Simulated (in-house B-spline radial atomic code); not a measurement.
# The polonium ion Po²⁺: [Xe] 4f14 5d10 6s2 (6p1/2)2

Computed with a B-spline radial code for spherical atoms: Dirac-Hartree-Fock, average of the jj configuration, Fermi nucleus of rms radius 5.5628 fm.

Z_r = [3n² - l(l+1)]/(2<r>); Z_e = n√(-2ε); the last column is Slater's effective charge. Values are occupation-weighted means over j. An effective charge above Z reflects the relativistic contraction of the inner shells.

```json
{"shell": "1s", "electrons": "2", "ε (eV)": "-93754", "<r> (bohr)": "0.01554", "Z_r": "96.53", "Z_e": "83.01", "Slater": "83.70"}
{"shell": "2s", "electrons": "2", "ε (eV)": "-17089", "<r> (bohr)": "0.06465", "Z_r": "92.81", "Z_e": "70.88", "Slater": "79.85"}
{"shell": "2p", "electrons": "6", "ε (eV)": "-14757", "<r> (bohr)": "0.05907", "Z_r": "84.64", "Z_e": "65.87", "Slater": "79.85"}
{"shell": "3s", "electrons": "2", "ε (eV)": "-4234.8", "<r> (bohr)": "0.1679", "Z_r": "80.42", "Z_e": "52.93", "Slater": "72.75"}
{"shell": "3p", "electrons": "6", "ε (eV)": "-3550.6", "<r> (bohr)": "0.1697", "Z_r": "73.66", "Z_e": "48.46", "Slater": "72.75"}
{"shell": "3d", "electrons": "10", "ε (eV)": "-2791.3", "<r> (bohr)": "0.1552", "Z_r": "67.64", "Z_e": "42.97", "Slater": "62.85"}
{"shell": "4s", "electrons": "2", "ε (eV)": "-1038.9", "<r> (bohr)": "0.3697", "Z_r": "64.91", "Z_e": "34.95", "Slater": "56.25"}
{"shell": "4p", "electrons": "6", "ε (eV)": "-808.23", "<r> (bohr)": "0.3928", "Z_r": "58.56", "Z_e": "30.83", "Slater": "56.25"}
{"shell": "4d", "electrons": "10", "ε (eV)": "-523.11", "<r> (bohr)": "0.4133", "Z_r": "50.81", "Z_e": "24.80", "Slater": "44.85"}
{"shell": "4f", "electrons": "14", "ε (eV)": "-218.15", "<r> (bohr)": "0.428", "Z_r": "42.05", "Z_e": "16.02", "Slater": "33.45"}
{"shell": "5s", "electrons": "2", "ε (eV)": "-214.44", "<r> (bohr)": "0.8181", "Z_r": "45.84", "Z_e": "19.85", "Slater": "26.35"}
{"shell": "5p", "electrons": "6", "ε (eV)": "-145.48", "<r> (bohr)": "0.9236", "Z_r": "39.52", "Z_e": "16.35", "Slater": "26.35"}
{"shell": "5d", "electrons": "10", "ε (eV)": "-59.949", "<r> (bohr)": "1.165", "Z_r": "29.61", "Z_e": "10.50", "Slater": "12.85"}
{"shell": "6s", "electrons": "2", "ε (eV)": "-37.758", "<r> (bohr)": "2.018", "Z_r": "26.76", "Z_e": "10.00", "Slater": "7.65"}
{"shell": "6p", "electrons": "2", "ε (eV)": "-26.813", "<r> (bohr)": "2.348", "Z_r": "22.57", "Z_e": "8.42", "Slater": "7.65"}
```

The least bound orbital is 6p1/2 at -26.81 eV, and it is also the most diffuse (<r> = 2.348 bohr).

For the 1s electron the small component carries 10.3 % of the norm, the zero-frequency Breit interaction raises the level by 372.9 eV, self-energy by 244.5 eV, and vacuum polarisation lowers it by 53.78 eV.

The density falls to 0.001 bohr⁻³ at 3.943 bohr; Σ<r²> = 51.353 bohr² gives, by the non-relativistic formula and without the paramagnetism of open shells, a Langevin diamagnetic susceptibility of -40.67×10⁻⁶ cm³/mol.

Time and hardware: the calculation behind this needed 2 s on one thread (processor not recorded).
